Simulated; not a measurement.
All-electron atom: B II in [He] 2s1.5 2p0.5 (fractional occupations, a model configuration). Calculated with a radial shooting solver on a logarithmic mesh with Libxc functionals: Dirac Kohn-Sham, XLYP, spin-unpolarised, spherical densities, point nucleus; open shells fill j = l - 1/2 first.

Unscreened Slater integrals over Kohn-Sham orbitals (eV). Large and small components are both included. Empty in this configuration: 2p3/2.

F0(2p1/2,2p1/2): 13.545
F0(2p1/2,2s1/2): 13.658
G1(2p1/2,2s1/2): 8.4708
F0(2p1/2,1s1/2): 19.145
G1(2p1/2,1s1/2): 1.8989
F0(2p1/2,2p3/2): 13.543
G2(2p1/2,2p3/2): 6.2472
F0(2s1/2,2s1/2): 13.850
F0(2s1/2,1s1/2): 19.526
G0(2s1/2,1s1/2): 1.4631
F0(2s1/2,2p3/2): 13.655
G1(2s1/2,2p3/2): 8.4701
F0(1s1/2,1s1/2): 78.170
F0(1s1/2,2p3/2): 19.137
G1(1s1/2,2p3/2): 1.8973
F0(2p3/2,2p3/2): 13.540
F2(2p3/2,2p3/2): 6.2469

Timing: the run behind this took 0.07 s on one thread (processor not recorded).
